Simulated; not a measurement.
The numbers below are computed, except where a source is named.
Species: Po21+. Configuration: [Kr] 4d10 4f14 5s2 5p1. Level of theory: Dirac Kohn-Sham, LB94 model potential, spin-unpolarised, spherical densities, finite nucleus; open shells fill j = l - 1/2 first; Fermi nuclear charge, rms radius 5.5628 fm (a radial shooting solver on a logarithmic mesh with Libxc functionals). Some entries of the table are withheld. Estimate them.

orbital  occ.  eigenvalue (hartree)  <1/r> (bohr^-1)  <r^2> (bohr^2)
1s1/2       2             -3449.317            105.2       0.0003348
2s1/2       2                   (1)            26.15        0.005000
2p1/2       2             -615.3074            26.16        0.003498
2p3/2       4             -524.3160            20.57        0.004673
3s1/2       2             -169.3172            9.584         0.03232
3p1/2       2             -158.6609            9.513         0.02925
3p3/2       4             -138.2009            8.048         0.03548
3d3/2       4             -120.5599              (2)             (3)
3d5/2       6             -116.2231              (4)             (5)
4s1/2       2             -53.31315            4.087          0.1534
4p1/2       2             -48.63290            3.989          0.1545
4p3/2       4             -43.53038            3.479          0.1840
4d3/2       4             -35.84560            3.303          0.1872
4d5/2       6             -34.87996            3.191          0.1968
4f5/2       6                   (6)            2.913          0.1979
4f7/2       8                   (7)            2.872          0.2026
5s1/2       2             -23.36214            1.917          0.6110
5p1/2       1             -21.50859            1.839          0.6520
5p3/2       0             -20.08892            1.676          0.7455
5d3/2       0             -17.14044            1.545          0.8538
5d5/2       0             -16.87658            1.512          0.8829
6s1/2       0             -13.40153            1.123           1.759

Answer. 
(1) 2s1/2 eigenvalue (hartree): -638.4522
(2) 3d3/2 <1/r> (bohr^-1): 7.956
(3) 3d3/2 <r^2> (bohr^2): 0.02693
(4) 3d5/2 <1/r> (bohr^-1): 7.634
(5) 3d5/2 <r^2> (bohr^2): 0.02862
(6) 4f5/2 eigenvalue (hartree): -24.85937
(7) 4f7/2 eigenvalue (hartree): -24.62316

The calculation behind this took 0.12 s (wall time) on one thread (processor not recorded).
